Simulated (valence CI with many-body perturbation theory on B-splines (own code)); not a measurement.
# Level structure of Rf⁷²⁺

Method: valence CI with perturbative core correlation (CI+MBPT): four valence electrons over a frozen Dirac-Fock core [Ar] 3d10, radial functions for each j: 9 s, 9 p, 8 d, 6 f, 3 g, 1 h, with the one-electron correlation potential Σ1, the two-electron term Σ2, the three-electron term Σ3, Breit, model QED; selected CI, second order for the rest, scaled by the run's own slope (own B-spline code, finite nucleus).

The last digits are not significant, and no measured levels were compared; by estimate large intervals hold to a few tenths of a per cent, small ones and those within an open d or f shell to about a per cent.

Levels 1 to 33 of 33, with energies above the lowest level, (4s^2 4p1/2^2) J=0. "Leading %" is the weight of the configuration and term that name the level; weights of strongly mixed levels are sums over their largest components and can fall short, so below about 35 % the name and the second component can differ from the true leading terms, or belong to a minority configuration. In the jj column 3d3/2^4 stands for four electrons in 3d with j = 3/2. Lifetimes count E1, E2, E3, M1 and M2 decay at the calculated energies, and are blank where another channel may lead or the interval is too uncertain; long ones can be off by a factor of two.

```tsv
No.	Configuration	Term	J	E (eV)	Leading %	Lifetime	Second component	g	Leading jj
1	4s²4p²	³P	0	0.0	68		32 % 4s²4p² ¹S		4s^2 4p1/2^2 (100 %)
2	4s²4p²	³P	1	611.1	100	774 ps		1.490	4s^2 4p1/2 4p3/2 (100 %)
3	4s²4p²	¹D	2	617.6	66	4.32 ns	34 % 4s²4p² ³P	1.157	4s^2 4p1/2 4p3/2 (100 %)
4	4s4p³	³P°	2	796.8	49	12.8 ps	24 % 4s4p³ ⁵S°	1.503	4s 4p1/2^2 4p3/2 (99 %)
5	4s4p³	³D°	1	819.4	30	126 fs	30 % 4s4p³ ¹P°	1.116	4s 4p1/2^2 4p3/2 (94 %)
6	4s²4p4d	³F°	2	874.4	75	17.0 ps	20 % 4s²4p4d ¹D°	0.752	4s^2 4p1/2 4d3/2 (100 %)
7	4s²4p4d	³D°	1	906.4	48	37.5 fs	30 % 4s²4p4d ¹P°	0.842	4s^2 4p1/2 4d3/2 (94 %)
8	4s²4p4d	³P°	2	1008.9	47	596 fs	34 % 4s²4p4d ³D°	1.281	4s^2 4p1/2 4d5/2 (99 %)
9	4s²4p4d	³F°	3	1011.0	48	741 fs	30 % 4s²4p4d ¹F°	1.101	4s^2 4p1/2 4d5/2 (100 %)
10	4s4p²4d	³D	1	1062.2	48	5.91 ps	34 % 4s4p²4d ⁵F	0.468	4s 4p1/2^2 4d3/2 (100 %)
11	4s4p²4d	³D	2	1069.0	30	5.81 ps	15 % 4s4p²4d ⁵F	1.107	4s 4p1/2^2 4d3/2 (99 %)
12	4s4p²4d	³D	3	1192.3	38	728 fs	17 % 4s4p²4d ⁵D	1.330	4s 4p1/2^2 4d5/2 (98 %)
13	4s4p²4d	³D	2	1205.5	26	673 fs	24 % 4s4p²4d ³F	1.038	4s 4p1/2^2 4d5/2 (98 %)
14	4s²4p²	³P	2	1234.0	65	116 ps	34 % 4s²4p² ¹D	1.316	4s^2 4p3/2^2 (99 %)
15	4s²4p²	¹S	0	1249.0	67	171 ps	32 % 4s²4p² ³P		4s^2 4p3/2^2 (99 %)
16	4s²4p4f	³G	3	1288.0	73	927 fs	19 % 4s²4p4f ¹F	0.813	4s^2 4p1/2 4f5/2 (100 %)
17	4s²4p4f	³F	2	1299.2	45	958 fs	32 % 4s²4p4f ¹D	0.879	4s^2 4p1/2 4f5/2 (98 %)
18	4s²4p4f	³D	3	1332.0	53	1.46 ps	30 % 4s²4p4f ³F	1.194	4s^2 4p1/2 4f7/2 (98 %)
19	4s²4p4f	³G	4	1332.6	42	1.88 ps	32 % 4s²4p4f ¹G	1.074	4s^2 4p1/2 4f7/2 (100 %)
20	4s4p³	³D°	2	1399.2	49	309 fs	48 % 4s4p³ ⁵S°	1.549	4s 4p1/2 4p3/2^2 (98 %)
21	4s4p³	³D°	3	1414.2	97	373 fs		1.316	4s 4p1/2 4p3/2^2 (97 %)
22	4s4p³	³P°	0	1423.0	95	167 fs	5 % 4s²4p4d ³P°		4s 4p1/2 4p3/2^2 (95 %)
23	4s4p³	³P°	1	1436.6	39	94.8 fs	22 % 4s4p³ ³S°	1.302	4s 4p1/2 4p3/2^2 (95 %)
24	4s4p³	¹D°	2	1437.4	70	71.9 fs	14 % 4s4p³ ³D°	1.081	4s 4p1/2 4p3/2^2 (91 %)
25	4s4p³	³S°	1	1440.5	32	56.5 fs	28 % 4s4p³ ³P°	1.331	4s 4p1/2 4p3/2^2 (99 %)
26	4s4p²4f	³F°	2	1477.1	45	693 fs	31 % 4s4p²4f ⁵G°	0.649	4s 4p1/2^2 4f5/2 (98 %)
27	4s4p²4f	³F°	3	1479.7	29	849 fs	14 % 4s4p²4f ³G°	1.053	4s 4p1/2^2 4f5/2 (98 %)
28	4s²4p4d	³D°	2	1512.6	49	41.9 fs	20 % 4s²4p4d ¹D°	1.050	4s^2 4p3/2 4d3/2 (91 %)
29	4s²4p4d	³F°	3	1514.5	50	64.9 fs	37 % 4s²4p4d ¹F°	1.069	4s^2 4p3/2 4d3/2 (98 %)
30	4s²4p4d	³P°	0	1515.6	95	52.7 fs	5 % 4s4p³ ³P°		4s^2 4p3/2 4d3/2 (95 %)
31	4s²4p4d	³P°	1	1515.8	53	49.9 fs	37 % 4s²4p4d ³D°	1.086	4s^2 4p3/2 4d3/2 (95 %)
32	4s4p²4f	³F°	4	1517.3	40	1.66 ps	17 % 4s4p²4f ⁵D°	1.247	4s 4p1/2^2 4f7/2 (100 %)
33	4s4p²4f	³F°	3	1523.6	25	1.41 ps	23 % 4s4p²4f ³G°	1.012	4s 4p1/2^2 4f7/2 (98 %)
```

The ionisation energy to 4s²4p ²P°1/2 of the next ion comes out as 6101.4 eV (NIST: 6100 ± 70 eV (theoretical)). All 33 levels together are meant to be complete up to 1576.4 eV.

The calculation behind this took 39 s of wall time on one thread of Arm Neoverse V2. The host was shared with other jobs.
